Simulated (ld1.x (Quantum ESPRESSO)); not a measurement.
**Cm: TM pseudisation with PBE, non-relativistic reference atom.**

Input for ld1.x (Quantum ESPRESSO) 7.5:

```
&input
   title='Cm', zed=96., rel=0, dft='PBE', iswitch=3,
   config='[Rn] 5f7 6d1 7s2 7p0',
   nld=4, rlderiv=3.35, eminld=-5.0, emaxld=5.0, deld=0.02
 /
 &inputp
   pseudotype=2, tm=.true., lloc=-1, rcloc=1.55,
   nlcc=.true., new_core_ps=.true., rcore=0.60,
   file_pseudopw='Cm.UPF', file_wfcaegen='ae.wfc', file_wfcncgen='nc.wfc', file_beta='beta', file_chi='chi'
 /
4
6S  1  0   2.00   0.00  2.70  2.70  0.0
6P  2  1   6.00   0.00  2.80  2.80  0.0
6D  3  2   1.00   0.00  3.10  3.10  0.0
5F  4  3   7.00   0.00  1.30  1.30  0.0
 &test
   configts(1)='5f7 6s2 6p6 6d1 7s2 7p0'
 /
```

Command:

```bash
ld1.x < Cm.in > Cm.out
```

Resulting log (shortened: banner, matrices, multipoles, cross overlaps and the repeated all-electron block are left out):

```
[... start of the log left out ...]

      Wfc   6P  rcut= 2.817  Using Troullier-Martins method

      Wfc   6D  rcut= 3.113  Using Troullier-Martins method

      Wfc   5F  rcut= 1.298  Using Troullier-Martins method

       Warning: n=2, l=0 expected 1 nodes, found 2
       Setting wfc to zero for this iteration
       (This warning will only be printed once per wavefunction)

     ------------------- End of pseudopotential generation -------------------

     Computing logarithmic derivative in   3.33483

       Warning: n=1, l=0 expected 0 nodes, found 1
       Setting wfc to zero for this iteration
       (This warning will only be printed once per wavefunction)

       Warning: n=2, l=1 expected 0 nodes, found 1
       Setting wfc to zero for this iteration
       (This warning will only be printed once per wavefunction)

       Warning: n=3, l=2 expected 0 nodes, found 1
       Setting wfc to zero for this iteration
       (This warning will only be printed once per wavefunction)

     [... 2 repeated lines left out ...]
       (This warning will only be printed once per wavefunction)

 %%%%%%%%%%%%%%%%%%%%%%%%%%%%%%%%%%%%%%%%%%%%%%%%%%%%%%%%%%%%%%%%%%%%%%%%%%%%%%
     Error in routine run_pseudo (1):
     Errors in PS-KS equation
 %%%%%%%%%%%%%%%%%%%%%%%%%%%%%%%%%%%%%%%%%%%%%%%%%%%%%%%%%%%%%%%%%%%%%%%%%%%%%%

     stopping ...
```

The run stopped because the pseudo-atom solver did not find the valence states with the expected number of nodes, which is the usual sign of a ghost state.

The run took about 1.7 s on one core of a shared server CPU.
